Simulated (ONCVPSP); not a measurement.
## Debugging a pseudopotential input (Br, ONCVPSP 4.0.1)

Command:

```bash
oncvpsp.x < Br.dat > Br.out
```

Input:

```
# ATOM AND REFERENCE CONFIGURATION
# atsym  z   nc   nv     iexc    psfile
  Br 35.00    3    5  -116133      upf
#
#   n    l    f
    1    0    2.00
    2    0    2.00
    2    1    6.00
    3    0    2.00
    3    1    6.00
    3    2   10.00
    4    0    2.00
    4    1    4.00
#
# PSEUDOPOTENTIAL AND OPTIMIZATION
# lmax
    1
#
#   l,   rc,      ep,       ncon, nbas, qcut
    0    1.05    0.00    5   10   11.20
    1    0.40    0.00    4    7   28.70
    2    0.60    0.00    5    9   21.00
#
# LOCAL POTENTIAL
# lloc, lpopt,  rc(5),   dvloc0
    4    5    0.35    3.00
#
# VANDERBILT-KLEINMAN-BYLANDER PROJECTORs
# l, nproj, debl
    0    2    2.40
    1    2    1.00
    2    2    0.90
#
# MODEL CORE CHARGE
# icmod, fcfact, rcfact
    0    0.00    0.00
#
# LOG DERIVATIVE ANALYSIS
# epsh1, epsh2, depsh
  -11.00    5.00    0.04
#
# OUTPUT GRID
# rlmax, drl
    6.00    0.01
#
# TEST CONFIGURATIONS
# ncnf
    4
# nvcnf
#   n    l    f
    5
    3    0    2.00
    3    1    6.00
    3    2   10.00
    4    0    2.00
    4    1    5.00
#
    5
    3    0    2.00
    3    1    6.00
    3    2   10.00
    4    0    2.00
    4    1    3.00
#
    5
    3    0    2.00
    3    1    6.00
    3    2   10.00
    4    0    2.00
    4    1    2.00
#
    5
    3    0    2.00
    3    1    6.00
    3    2   10.00
    4    0    1.00
    4    1    6.00
#
```

Output:

```
ONCVPSP  (Optimized Norm-Conservinng Vanderbilt PSeudopotential)
scalar-relativistic version 4.0.1

Read ERROR, input data file line  22
Program will stop
```

Q: This input was made by a single change from one that runs to its end. What was changed?

A: The change: lmax lowered by one with the lists unchanged. The program refuses the input: "Read ERROR, input data file line 22".
